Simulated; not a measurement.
All-electron atom: Hs+ in [Rn] 5f13 6d5 7s2 7p1 (not the ground configuration).

All-electron calculation, scalar-relativistic Kohn-Sham, r2SCAN, spin-polarised, spherical densities, finite nucleus; open shells are filled with parallel spins first (spin-orbit coupling, left out, can overturn this in heavy ions); meta-GGA in the generalised Kohn-Sham scheme; Fermi nuclear charge, rms radius 5.97 fm (estimated from 0.836 A^(1/3) + 0.57 fm). Program: a radial shooting solver on a logarithmic mesh with Libxc functionals.

Energy parts (eV):
part                       energy
total                 -1157259.74
kinetic                1486487.39
electron-nucleus      -3041580.20
Hartree                 415117.33
exchange-correlation    -17284.26

Orbitals (lengths in bohr, moments of r in powers of bohr; <r^-3> diverges for s and p1/2; r(90%) holds 90 % of the orbital's charge):
orbital	occ.	eigenvalue (eV)	<r>	<1/r>	r(90%)	<r^-3>
1s up	1	-174322.9	0.01051	170.6	0.0199	-
1s down	1	-174322.9	0.01051	170.6	0.0199	-
2s up	1	-34918.11	0.04407	40.33	0.0696	-
2s down	1	-34917.86	0.04407	40.33	0.0696	-
2p up	3	-26905.55	0.04358	29.85	0.0717	97500
2p down	3	-26905.31	0.04358	29.85	0.0717	97510
3s up	1	-9292.814	0.1146	14.51	0.169	-
3s down	1	-9292.446	0.1146	14.51	0.169	-
3p up	3	-7137.591	0.1231	11.66	0.185	25300
3p down	3	-7137.175	0.1231	11.66	0.185	25300
3d up	5	-5721.027	0.1133	10.55	0.175	2336
3d down	5	-5720.590	0.1133	10.55	0.175	2336
4s up	1	-2619.214	0.2448	6.351	0.350	-
4s down	1	-2618.897	0.2448	6.350	0.350	-
4p up	3	-1919.125	0.2716	5.278	0.391	7232
4p down	3	-1918.935	0.2716	5.277	0.391	7229
4d up	5	-1377.065	0.2806	4.732	0.413	627.0
4d down	5	-1376.792	0.2806	4.731	0.413	626.9
4f up	7	-859.2782	0.2679	4.376	0.408	146.3
4f down	7	-858.8338	0.2679	4.376	0.408	146.3
5s up	1	-667.2168	0.4889	2.972	0.687	-
5s down	1	-665.8874	0.4887	2.974	0.687	-
5p up	3	-438.5028	0.5601	2.473	0.792	1977
5p down	3	-437.0274	0.5601	2.473	0.793	1977
5d up	5	-244.1499	0.6350	2.108	0.916	150.3
5d down	5	-242.6506	0.6349	2.109	0.915	150.3
5f up	7	-64.6058	0.7895	1.649	1.20	24.04
5f down	6	-62.8036	0.7845	1.657	1.19	24.25
6s up	1	-125.6559	1.022	1.327	1.44	-
6s down	1	-123.3416	1.013	1.340	1.43	-
6p up	3	-66.4612	1.273	1.026	1.82	365.6
6p down	3	-62.6667	1.256	1.044	1.79	382.6
6d up	5	-20.2197	1.811	0.7068	2.70	16.20
6d down	0	-15.6383	1.853	0.6986	2.82	16.08
7s up	1	-19.8183	2.451	0.5223	3.52	-
7s down	1	-16.3518	2.576	0.4897	3.72	-
7p up	1	-9.1202	3.420	0.3670	4.98	43.45
7p down	0	-6.9024	3.420	0.3610	4.91	39.22

The highest occupied level is 7p up at -9.120 eV. The configuration is held as typed, so some empty levels lie below it. The spin density at the nucleus is 5.9 e/bohr^3 (1s -0.6, 2s -19.8, 3s -13.6, 4s 53.2, 5s -60.9, 6s -210.3, 7s 257.9). The density falls to 0.001 e/bohr^3 at r = 4.57 bohr.

Time and hardware: the calculation behind this took 0.34 s of wall time on one thread (processor not recorded).
